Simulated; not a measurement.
One composition, many first guesses: C2H8Ge2, drawn as C=[CH][GeH2][GeH3]. Multiplicity 1 throughout.

Start A:

```xyz
12

C     -1.5700    -1.2231     0.6562
C     -0.2473    -1.3791     0.6839
Ge     0.9217     0.1474     0.6650
Ge     0.5408     1.4099    -1.3317
H     -2.2201    -2.0918     0.6672
H     -2.0121    -0.2324     0.6225
H      0.1816    -2.3754     0.7175
H      0.6318     1.0347     1.9022
H      2.3955    -0.3309     0.7022
H      1.8528     1.4780    -2.1542
H      0.0870     2.8439    -0.9571
H     -0.5618     0.7187    -2.1736
```
Charge 0, spin multiplicity 1.

Level of theory: PBE/def2-TZVP, restricted.

|  | start | first stationary point | final structure | point group; torsions C1-C2-Ge3-Ge4, C2-Ge3-Ge4-H10 (°) | ΔE (kcal/mol) |
|---|---|---|---|---|---|
| A | torsions set: C1-C2-Ge3-Ge4 = -60 deg, C2-Ge3-Ge4-H10 = -120 deg | minimum | same bonds | C1; -114, -57 | 0.0 |
| B | flat 2D drawing with 0.05 A of noise | minimum | same bonds | C1; -114, 63 | 0.0 |
| C | torsions set: C1-C2-Ge3-Ge4 = 60 deg, C2-Ge3-Ge4-H10 = -60 deg | minimum | same bonds | C1; 114, -63 | 0.0 |
| D | torsions set: C1-C2-Ge3-Ge4 = 0 deg, C2-Ge3-Ge4-H10 = -120 deg | first-order saddle (Cs; mode on H; against the end: another conformation, C–Ge–Ge–H torsions 0/120° against 60/61/180°) | same bonds | Cs; 0, -60 | 0.5 |
| E | force-field geometry of the drawing | first-order saddle (Cs; mode on H; against the end: another conformation, C–C–Ge–Ge torsions 180° against 114°) | same bonds | C1; -114, -57 | 0.0 |
| F | torsions set: C1-C2-Ge3-Ge4 = 60 deg, C2-Ge3-Ge4-H10 = 120 deg | minimum | same bonds | C1; 114, 57 | 0.0 |
| G | torsions set: C1-C2-Ge3-Ge4 = 180 deg, C2-Ge3-Ge4-H10 = 120 deg | saddle of order 2 (Cs; mode on H; against the end: another conformation, C–C–Ge–Ge torsions 180° against 115°) | same bonds | C1; 115, 177 | 0.0 |

A symmetric start tends to keep its symmetry and may stop on a saddle point; such points were followed down their imaginary modes. ΔE is the electronic energy of the final structure above the lowest one found. Bonds are judged by distance (1.2 times the sum of covalent radii, 1.32 for bridging hydrogen, 1.5 where pieces are held stiffly; atoms across a flat four-ring of two O, N, S or halogen bridges, and doubly bridged s-block atoms, are not joined). These are local relaxations, not a global search.
